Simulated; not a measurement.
Results of a calculation; reference values are marked as such.
Species: Lv XV. Configuration: [Hg] 5f14 6p(1/2: 2, 3/2: 3) 6d(3/2: 3, 5/2: 0) (not the ground configuration). Code: a radial shooting solver on a logarithmic mesh with Libxc functionals. Model: Dirac Kohn-Sham, PBE, spin-unpolarised, spherical densities, finite nucleus; Fermi nuclear charge, rms radius 6.12 fm (estimated from 0.836 A^(1/3) + 0.57 fm).

Normalised radial functions P(r) = r R(r) (large component), r in bohr:

r,5f7/2,6d5/2
0.0006681,0.0000,0.0000
0.0007715,0.0000,0.0000
0.000891,0.0000,0.0000
0.001029,0.0000,0.0000
0.001188,0.0000,0.0000
0.001373,0.0000,0.0001
0.001585,0.0000,0.0001
0.001831,0.0000,0.0001
0.002114,0.0000,0.0002
0.002442,0.0000,0.0003
0.00282,0.0000,0.0005
0.003256,0.0000,0.0007
0.003761,0.0000,0.0010
0.004309,0.0000,0.0015
0.004976,0.0000,0.0022
0.005747,0.0001,0.0033
0.006637,0.0001,0.0048
0.007665,0.0002,0.0070
0.008852,0.0004,0.0101
0.01022,0.0007,0.0146
0.01181,0.0012,0.0208
0.01363,0.0020,0.0293
0.01575,0.0033,0.0409
0.01819,0.0054,0.0565
0.021,0.0088,0.0768
0.02426,0.0142,0.1026
0.02801,0.0225,0.1344
0.03235,0.0354,0.1720
0.03736,0.0546,0.2138
0.04315,0.0828,0.2569
0.04983,0.1230,0.2961
0.05755,0.1783,0.3235
0.06646,0.2515,0.3293
0.07676,0.3438,0.3030
0.08864,0.4534,0.2357
0.1024,0.5736,0.1242
0.1182,0.6910,-0.0247
0.1365,0.7852,-0.1907
0.1577,0.8295,-0.3401
0.1821,0.7952,-0.4309
0.2103,0.6583,-0.4236
0.2429,0.4089,-0.2977
0.2805,0.0588,-0.0651
0.324,-0.3542,0.2227
0.3741,-0.7708,0.4836
0.4286,-1.1053,0.6241
0.495,-1.3391,0.5972
0.5717,-1.4165,0.3746
0.6603,-1.3410,0.0010
0.7625,-1.1486,-0.4320
0.8806,-0.8926,-0.8162
1.017,-0.6276,-1.0604
1.175,-0.3958,-1.1174
1.356,-0.2210,-0.9980
1.567,-0.1075,-0.7644
1.809,-0.0446,-0.5011
2.089,-0.0154,-0.2772
2.413,-0.0043,-0.1265
2.787,-0.0009,-0.0465
3.218,-0.0002,-0.0134
3.717,0.0000,-0.0029

5f7/2: eigenvalue -348.07 eV, 1 radial node at r = 0.287 bohr, <r> = 0.637 bohr, 90 % of the charge inside 0.944 bohr. 6d5/2 (empty): eigenvalue -226.53 eV, 3 radial nodes at r = 0.116, 0.290, 0.660 bohr, <r> = 1.20 bohr, 90 % of the charge inside 1.68 bohr.

The run behind this took 0.27 s of wall time on one thread (processor not recorded).
